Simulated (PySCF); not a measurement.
C6H5Cl. Atoms are numbered in the order given.

```xyz
12

Cl     0.0000     0.0000     2.2466
C      0.0000     0.0000     0.5131
C      0.0000    -1.2138    -0.1730
C      0.0000    -1.2057    -1.5663
C      0.0000     0.0000    -2.2664
C      0.0000     1.2057    -1.5663
C      0.0000     1.2138    -0.1730
H      0.0000    -2.1505     0.3866
H      0.0000    -2.1548    -2.1075
H      0.0000     0.0000    -3.3585
H      0.0000     2.1548    -2.1075
H      0.0000     2.1505     0.3866
```

Geometry: PBE0-D3(BJ)/def2-SVP.

Method: CAM-B3LYP/def2-TZVP (PySCF).

ESP charges are fitted to the potential on shells at 1.4 to 2.0 van der Waals radii. Atomic charges (e):

```json
[
 {"atom": "Cl1", "IAO": "-0.04", "Löwdin": "0.39", "Mulliken": "-0.09", "meta-Löwdin": "-0.06", "ESP fit": "-0.11"},
 {"atom": "C2", "IAO": "0.00", "Löwdin": "-0.43", "Mulliken": "0.12", "meta-Löwdin": "0.02", "ESP fit": "0.08"},
 {"atom": "C3", "IAO": "-0.16", "Löwdin": "-0.15", "Mulliken": "-0.17", "meta-Löwdin": "-0.13", "ESP fit": "-0.12"},
 {"atom": "C4", "IAO": "-0.14", "Löwdin": "-0.14", "Mulliken": "-0.13", "meta-Löwdin": "-0.11", "ESP fit": "-0.15"},
 {"atom": "C5", "IAO": "-0.15", "Löwdin": "-0.14", "Mulliken": "-0.12", "meta-Löwdin": "-0.12", "ESP fit": "-0.14"},
 {"atom": "C6", "IAO": "-0.14", "Löwdin": "-0.14", "Mulliken": "-0.13", "meta-Löwdin": "-0.11", "ESP fit": "-0.15"},
 {"atom": "C7", "IAO": "-0.16", "Löwdin": "-0.15", "Mulliken": "-0.17", "meta-Löwdin": "-0.13", "ESP fit": "-0.12"},
 {"atom": "H8", "IAO": "0.16", "Löwdin": "0.15", "Mulliken": "0.14", "meta-Löwdin": "0.13", "ESP fit": "0.14"},
 {"atom": "H9", "IAO": "0.15", "Löwdin": "0.15", "Mulliken": "0.13", "meta-Löwdin": "0.12", "ESP fit": "0.15"},
 {"atom": "H10", "IAO": "0.15", "Löwdin": "0.15", "Mulliken": "0.13", "meta-Löwdin": "0.12", "ESP fit": "0.14"},
 {"atom": "H11", "IAO": "0.15", "Löwdin": "0.15", "Mulliken": "0.13", "meta-Löwdin": "0.12", "ESP fit": "0.15"},
 {"atom": "H12", "IAO": "0.16", "Löwdin": "0.15", "Mulliken": "0.14", "meta-Löwdin": "0.13", "ESP fit": "0.14"}
]
```

### Question
Give the Mayer and Wiberg (Löwdin basis) orders of the bonds. (Estimate from the structure and the level; the computed values follow.)

### Answer

```csv
bond,Mayer,Wiberg
Cl1–C2,0.99,1.64
C2–C3,1.38,1.54
C3–C4,1.40,1.58
C4–C5,1.42,1.58
C5–C6,1.42,1.58
C2–C7,1.38,1.54
C6–C7,1.40,1.58
C3–H8,0.96,0.82
C4–H9,0.96,0.83
C5–H10,0.96,0.83
C6–H11,0.96,0.83
C7–H12,0.96,0.82
```
